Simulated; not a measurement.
Reactions of F₆Si₂ (`F[Si](F)(F)[Si](F)(F)F`).

Gas-phase electronic energies from the program, PBE0-D4/def2-TZVP geometries. CBS: MP2 limit from def2 TZ/QZ plus the TZ coupled-cluster correction, frozen cores. This one scheme is used for every species. DFT in def2-TZVPP. Each species was taken in one conformer, which may not be the lowest.

```csv
reaction,CCSD(T)/CBS(def2) (eV)
`F[Si](F)(F)[Si](F)(F)F` + `O[Si](Cl)(Cl)Cl` → `F[Si](F)(F)O[Si](Cl)(Cl)Cl` + `F[SiH](F)F`,-1.68
`F[Si](F)(F)[Si](F)(F)F` + `N[SiH](O)O` → `O[SiH](O)N[Si](F)(F)F` + `F[SiH](F)F`,-1.29
`F[Si](F)(F)[Si](F)(F)F` + `N=C=O` → `O=C=N[Si](F)(F)F` + `F[SiH](F)F`,-1.40
`F[Si](F)(F)[Si](F)(F)F` + `CC(C)(C)N` → `CC(C)(C)N[Si](F)(F)F` + `F[SiH](F)F`,?
`F[Si](F)(F)[Si](F)(F)F` + `C#N` → `N#C[Si](F)(F)F` + `F[SiH](F)F`,?
`F[Si](F)(F)[Si](F)(F)F` + CH₄ → `C[Si](F)(F)F` + `F[SiH](F)F`,-0.51
`F[Si](F)(F)[Si](F)(F)F` + CH₃NH₂ → `CN[Si](F)(F)F` + `F[SiH](F)F`,-1.18
```

**Question.** Fill in the missing values. (Best estimate.)

**Answer.** The program gave: `F[Si](F)(F)[Si](F)(F)F` + `CC(C)(C)N` → `CC(C)(C)N[Si](F)(F)F` + `F[SiH](F)F`: -1.18 eV; `F[Si](F)(F)[Si](F)(F)F` + `C#N` → `N#C[Si](F)(F)F` + `F[SiH](F)F`: -0.60 eV.

Largest T1 diagnostic: 0.018, for `N=C=O`.

Wall-clock times of runs on species here: PBE0-D4/def2-TZVP vibrational analysis (15 runs), 1.7 s to 5.1 min each. They ran on 2 to 4 threads of AMD EPYC 7R13 or Arm Neoverse V2 (where recorded), plus one NVIDIA H100 GPU for 3 of the runs. Some shared hosts and GPUs; development build.
